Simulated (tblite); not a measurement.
Computed values, GFN2-xTB/tblite, gas phase, harmonic and unscaled. This tight-binding method is rough: wavenumbers can miss measured ones by several per cent, in bad cases by 10 to 20. Modes of hydrogen on phosphorus and silicon can be 10 to 20 % off. One conformer each. Thermal functions are those of the rigid rotor and harmonic oscillator, without mixing of conformers.

**Question.** Order these by their heat capacity Cp at 298.15 K, highest first (cal/(mol K)).
A. `[C@@H]1(F)C[C@@H](C)O[SiH2]1`
B. `C=C(C)[C@@H]1C[SiH2][C@H]1C#N`
C. `C1=C(n2cccc2)CC=CC1`
D. `N#Cc1ccc[n+]([O-])c1`
E. `C=Cc1c(C)[pH]c(C)c1C`

**Answer.** E (46.7), B (41.7), C (39.0), A (32.2), D (28.8).

| SMILES | atoms | mass (u) | symmetry number | modes under 300 cm⁻¹ | ZPE (kcal/mol) | S translation (cal/(mol K)) | S rotation | S vibration | S | Cp |
| --- | --- | --- | --- | --- | --- | --- | --- | --- | --- | --- |
| C=Cc1c(C)[pH]c(C)c1C | 23 | 152.08 | 1 | 11 | 117.3 | 41.0 | 30.1 | 36.0 | 107.1 | 46.7 |
| C=C(C)[C@@H]1C[SiH2][C@H]1C#N | 20 | 137.07 | 1 | 7 | 97.9 | 40.7 | 29.6 | 31.1 | 101.4 | 41.7 |
| C1=CCC(n2cccc2)=CC1 | 22 | 145.09 | 1 | 5 | 113.4 | 40.9 | 29.9 | 25.3 | 96.1 | 39.0 |
| C[C@@H]1C[C@@H](F)[SiH2]O1 | 16 | 120.04 | 1 | 5 | 77.2 | 40.3 | 28.0 | 18.9 | 87.2 | 32.2 |
| N#Cc1ccc[n+]([O-])c1 | 13 | 120.03 | 1 | 3 | 55.6 | 40.3 | 28.7 | 14.8 | 83.8 | 28.8 |

Entropies and Cp are for 298.15 K and 1 bar.

Cost: 4 of the runs behind this (GFN2-xTB harmonic vibrations; inputs of 13 to 23 atoms) took 0.59 to 2.8 s of wall time each, on one thread of various Arm Neoverse and Intel Xeon processors. The hosts were shared with other jobs, which can slow a run.
